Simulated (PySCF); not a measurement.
C6H11ClO.
SMILES with atom numbers: `[CH3:1][C@@H:2]1[CH2:3][CH2:4][C@H:5]([CH2:6][Cl:7])[O:8]1` (hydrogens: H9, H10, H11 on C1; H12 on C2; H13, H14 on C3; H15, H16 on C4; H17 on C5; H18, H19 on C6)

Cartesian coordinates in Å at the PBE0-D3(BJ)/def2-SVP level; atoms count from 1:
```xyz
19
C6H11ClO angstrom
C     -1.8776    0.9874    0.5998
C     -0.9054    0.7912   -0.5504
C     -0.8036   -0.6539   -1.0405
C      0.2843   -1.2194   -0.1363
C      1.2217   -0.0224    0.0037
C      1.9332    0.0870    1.3373
Cl     3.0444   -1.2892    1.5799
O      0.4159    1.1318   -0.1462
H     -1.6954    0.2610    1.4079
H     -2.9182    0.8729    0.2601
H     -1.7595    1.9962    1.0213
H     -1.1827    1.4742   -1.3721
H     -0.4717   -0.6738   -2.0904
H     -1.7577   -1.1971   -0.9776
H      0.7886   -2.1060   -0.5424
H     -0.1253   -1.4965    0.8491
H      1.9860   -0.0419   -0.7980
H      2.5248    1.0107    1.3845
H      1.2061    0.0883    2.1619
```

Linear response at CAM-B3LYP/def2-SVPD (PySCF, frozen core in the response, non-relativistic). One conformer (not necessarily the lowest) at the PBE0-D3(BJ)/def2-SVP geometry, without solvent, vibrations or thermal averaging.

Static isotropic polarisability: 87.44 au (12.96 Å³), principal values 75.8, 81.8, 104.6 au.

(1) What is the polarisability at 1064 nm and at the sodium D line?

(2) What is the isotropic C6 coefficient between two such molecules, C6 = (3/π)∫α(iω)² dω?

(3) Which effective excitation energy ω̄ makes London's formula C6 = (3/4)α²ω̄ exact here?

(4) The lowest 6 singlets have (eV, f): 7.20, 0.001; 7.48, 0.010; 7.51, 0.013; 7.80, 0.034; 7.98, 0.052; 8.10, 0.008. What share of the static polarisability do they carry in the sum over states α = Σ f/ω²?

(5) How anisotropic is the static polarisability, by Δα² = ½[(α1 − α2)² + (α2 − α3)² + (α3 − α1)²]?

(6) What three-body coefficient follows from the one-pole estimate C9 = (3/4)·α·C6?

Results:

(1) 88.01 au at 1064 nm (+0.7 %), 89.34 au at 589.3 nm (+2.2 %). The rise at 589.3 nm is 3.33 times that at 1064 nm; a pure ω² law gives 3.26. The lowest singlet lies at 172 nm, shorter than both wavelengths.

(2) 3449 au (Eh·bohr⁶) by a ten-point quadrature over imaginary frequencies, which is 2060 eV·Å⁶ or 199 J·nm⁶/mol.

(3) ω̄ = 4·C6/(3α²) = 0.601 Eh = 16.4 eV. A one-pole form α(ω) = α/(1 − ω²/ω̄²) fitted to the 1064 nm value gives 14.5 eV.

(4) 1.42 au, 1.6 % of α; the largest term, 0.60 au, is that of the state at 7.98 eV. Their oscillator strengths add up to 0.12. Higher states carry the rest.

(5) Δα = 26.3 au, or 0.30 of the isotropic value.

(6) 226000 au. This is an estimate from the two numbers above, not a computed integral.

On AMD EPYC 7B13, one thread, shared host with 64 logical CPUs at a one-minute load of 18, this took 69 s wall (with the writing of density and orbital grids) and 1.4 GiB of memory at its peak. This is the whole response run at CAM-B3LYP/def2-SVPD, SCF included.
